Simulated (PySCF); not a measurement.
**Property card for `C(CCC)(=O)OC=C` (vinyl butyrate)**

Compound: vinyl butyrate, C6H10O2.
Atom-mapped SMILES: `[CH2:1]=[CH:2][O:3][C:4](=[O:5])[CH2:6][CH2:7][CH3:8]` (hydrogens: H9, H10 on C1; H11 on C2; H12, H13 on C6; H14, H15 on C7; H16, H17, H18 on C8)

Geometry (GFN2-xTB, Å), atoms numbered from 1 in this order:
```
atom  x, y, z in Å
C1     3.978    0.574   -0.264
C2     2.910   -0.172   -0.059
O3     1.643    0.360   -0.133
C4     0.589   -0.455    0.091
O5     0.689   -1.623    0.351
C6    -0.699    0.318   -0.036
C7    -1.920   -0.564    0.206
C8    -3.214    0.229    0.075
H9     4.961    0.148   -0.204
H10    3.896    1.622   -0.495
H11    2.940   -1.229    0.176
H12   -0.669    1.144    0.678
H13   -0.731    0.759   -1.035
H14   -1.913   -1.386   -0.512
H15   -1.851   -1.001    1.203
H16   -3.303    0.656   -0.922
H17   -3.241    1.041    0.799
H18   -4.072   -0.415    0.250
```

Some functional groups and rings: ester and C=C double bond.

From GFN2-xTB geometry:

* Point group of the GFN2-xTB geometry: Cs
* Rotational constants A, B, C of the GFN2-xTB geometry: 7.164, 0.845, 0.767 GHz

From PBE0/def2-SVPD ground state and vertical TDDFT (core frozen in the response) (PySCF):

* Dipole moment: 1.71 D
* HOMO energy: -7.45 eV
* LUMO energy: -0.46 eV
* HOMO–LUMO gap: 6.99 eV
* Lowest singlet excitation: 5.80 eV (214 nm, f = 0.001)
* Strongest line among the 6 lowest singlet transitions: S2 at 6.29 eV (197 nm, f = 0.360)
* Lowest triplet excitation (Tamm–Dancoff): 4.23 eV
* Static isotropic polarisability: 82.6 au
* Electronic spatial extent ⟨r²⟩ about the centre of nuclear charge: 1499 bohr²

PBE0/pcSseg-1 ground state and GIAO shieldings, non-relativistic (PySCF):

- Lowest Hirshfeld atomic charge: -0.24 e on O5
- Highest Hirshfeld atomic charge: +0.22 e on C4
- 13C chemical shifts (computed TMS as zero) by class: 176.2 (C4), 149.2 (C2), 100.8 (C1), 39.8 (C6), 21.7 (C7), 15.6 (C8) ppm
- 1H chemical shifts (computed TMS as zero) by class: 7.97 (H11), 5.08 (H10), 4.82 (H9), 2.31 (H12/H13), 1.66 (H14/H15), 1.02 (H16/H17/H18) ppm
- Isotropic shieldings of nuclei other than C and H, by class: -97 (O5), 76 (O3) ppm
- Mayer bond orders between heavy atoms: C1–C2 1.96, C2–O3 0.93, O3–C4 1.04, C4–O5 1.96, C4–C6 0.98, C6–C7 1.03, C7–C8 1.07

Monoisotopic mass from the formula: 114.0681 u.

The vertical singlet–triplet gap S1 − T1 is 1.57 eV (TDDFT singlet less Tamm–Dancoff triplet; S1: HOMO−1→LUMO, weight 0.88; T1: HOMO→LUMO, weight 0.74). With B = h/(8π²I), that is 505.379 GHz u Å² over I, the principal moments of inertia are 70.5, 598.1 and 659.3 u Å² (most abundant isotopes); the inertial defect Ic − Ia − Ib is -9.3 u Å² (zero for a rigid planar frame, negative otherwise). No computed singlet falls in the visible range (750 to 380 nm, 1.65 to 3.26 eV); S1 lies 2.54 eV above its blue end. The 6 singlets span 5.80 to 7.67 eV, and their oscillator strengths add up to 0.60. The polarisability is 12.24 Å³ as a volume (1 au = 0.148185 Å³), or 1.33 au for each of the 62 electrons. The largest Löwdin shares of the LUMO are 0.26 on C4, 0.19 on O5, 0.17 on C1 and 0.14 on C2.

The structure is a single GFN2-xTB conformer in the gas phase; no vibrational or solvent corrections. NMR classes are plain means over equivalent atoms (diastereotopic ones count apart unless rotation or inversion swaps them), as if these changed places fast; in this geometry the members of some classes differ.

For the TDDFT job (PBE0/def2-SVPD), on Arm Neoverse V1, one thread, no GPU (shared host), this took 44 s and 1.0 GiB of memory at its peak.
